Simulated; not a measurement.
Ionisation ladder of copper, from Cu XXIII to Cu XXIX. Each ion is in the ground configuration listed by NIST, and IE = E(next ion) - E(this ion), with E = 0 for the bare nucleus. Method: scalar-relativistic Kohn-Sham, r2SCAN, spin-polarised, spherical densities, finite nucleus; open shells are filled with parallel spins first; meta-GGA in the generalised Kohn-Sham scheme; Fermi nuclear charge, rms radius 3.8823 fm; computed with a radial shooting solver on a logarithmic mesh with Libxc functionals.

\begin{tabular}{lrrrrrrrr}
species & configuration & IE, Delta-SCF (eV) & -e(HOMO) (eV) & HOMO & <r> HOMO (bohr) & IE, NIST (eV) & kind & error (eV) \\ \hline
Cu XXIII & [He] 2s2 2p3 & 2066.9 & 2010.4 & 2p up & 0.192 & 2044 & semi-emp. & +22.9 \\
Cu XXIV & [He] 2s2 2p2 & 2180.1 & 2123.8 & 2p up & 0.189 & 2179 & semi-emp. & +0.7 \\
Cu XXV & [He] 2s2 2p1 & 2291.0 & 2236.4 & 2p up & 0.187 & 2307 & semi-emp. & -16.3 \\
Cu XXVI & [He] 2s2 & 2473.3 & 2435.8 & 2s & 0.215 & 2479 & semi-emp. & -5.8 \\
Cu XXVII & [He] 2s1 & 2587.0 & 2549.2 & 2s up & 0.213 & 2587.0 & theory & 0.0 \\
Cu XXVIII & [He] & 11076.8 & 10914.1 & 1s & 0.0516 & 11062.4 & theory & +14.4 \\
Cu XXIX & 1s1 & 11573.9 & 11408.0 & 1s up & 0.0510 & 11567.6 & theory & +6.3 \\
\end{tabular}

Reference values: NIST Atomic Spectra Database (exp. = measured, semi-emp. = semi-empirical, theory = theoretical value adopted there). Errors are taken from the NIST values before rounding. The ionisation energy per charge of the ion left behind rises most, in proportion, at Cu XXVIII ([He]), from 95.815 to 395.60 eV. Against the entries that are not theoretical the mean signed error is +0.1 % and the largest +1.1 %. Open shells are spherical and high-spin; term and fine-structure splittings are not resolved.

Timing: 7 timed runs behind this took 0.02 to 0.07 s of wall time each (median 0.05 s), on one thread (processor not recorded).
